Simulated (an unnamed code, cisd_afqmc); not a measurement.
Species: NS, charge 0, doublet. NS (SMILES [N]=S, doublet).
B3LYP-D3(BJ)/def2-TZVP minimum from the unnamed code:
```xyz
2

N      0.0000     0.0000    -1.0378
S      0.0000     0.0000     0.4540
```
Charge 0, spin multiplicity 2.

Atomisation energy term by term, kcal/mol (programs: unnamed code, cisd_afqmc). Open shells are spin-unrestricted; no spin-orbit coupling. Correlated methods leave the cores frozen. Rows without X2C or -DK are non-relativistic. The Monte Carlo rows (phaseless AFQMC, CISD trial, step 0.005/hartree) carry one-sigma bars that omit the constraint's bias. Outlying blocks are dropped, and bars are widened where a walk drifts. Over all cases where full CI ran beside it in this data, AFQMC minus full CI had a median of +0.1 mEh and passed +0.4 mEh in a tenth of the cases. CBS(X,Y): correlation extrapolated as X^-3, Hartree-Fock from the larger set (Q,5: extrapolated as (X+1)exp(-9√X)). A bracket is a step between two methods taken in the basis named. 'core' is core correlation in cc-pwCVTZ (1s frozen past Ne), 'X2C' scalar relativity in cc-pVTZ-DK, both at CCSD(T). The UHF reference of NS ([N]=S, doublet) is spin-contaminated (<S^2> up to 0.24 over the pure value in the sets run).

| term | basis | kcal/mol |
|---|---|---|
| Hartree-Fock | CBS(cc-pV(Q+d)Z,cc-pV(5+d)Z) | 26.13 |
| CCSD correlation | CBS(cc-pV(Q+d)Z,cc-pV(5+d)Z) | 76.82 |
| (T) | CBS(cc-pV(Q+d)Z,cc-pV(5+d)Z) | 10.08 |
| CCSDT(Q) - CCSD(T) | cc-pV(Q+d)Z | 1.22 |
| CCSDTQ - CCSDT(Q) | cc-pV(D+d)Z | -0.18 |
| core correlation | cc-pwCVTZ | 0.70 |
| scalar relativity | X2C, cc-pVTZ-DK | -0.23 |
| minus zero-point energy | B3LYP-D3(BJ)/def2-TZVP, harmonic | -1.80 |
| sum: D0 |  | 112.8 |

The step beyond CCSD(T) by other levels: CCSDTQ in cc-pV(D+d)Z 1.02; AFQMC/CISD in cc-pV(D+d)Z 0.26 ± 0.26; CCSDT(Q) in cc-pV(D+d)Z 1.19; CCSDT(Q) in cc-pV(T+d)Z 1.21 kcal/mol.
